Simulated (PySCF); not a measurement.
Here is a job for PySCF.
```python
from pyscf import gto, scf, dft, solvent

mol = gto.Mole()
mol.atom = '''
    B    -0.00000000   -0.00000000   -0.72915907
    O     0.00000000    0.00000000    0.45572442
'''
mol.basis = 'aug-cc-pvdz'
mol.spin = 1
mol.verbose = 4
mol.build()

mf = dft.UKS(mol)
mf.xc = 'b3lyp'
mf = mf.PCM()
mf.with_solvent.method = 'IEF-PCM'
mf.with_solvent.eps = 7.4257
mf.with_solvent.r_probe = 0.5
mf.kernel()
```

Q: What is the computed total energy (PySCF with B3LYP/aug-cc-pVDZ, IEF-PCM(tetrahydrofuran))?

A: -100.0418 Eh

This energy belongs to the state on which the SCF converged, which isn't shown to be the lowest.
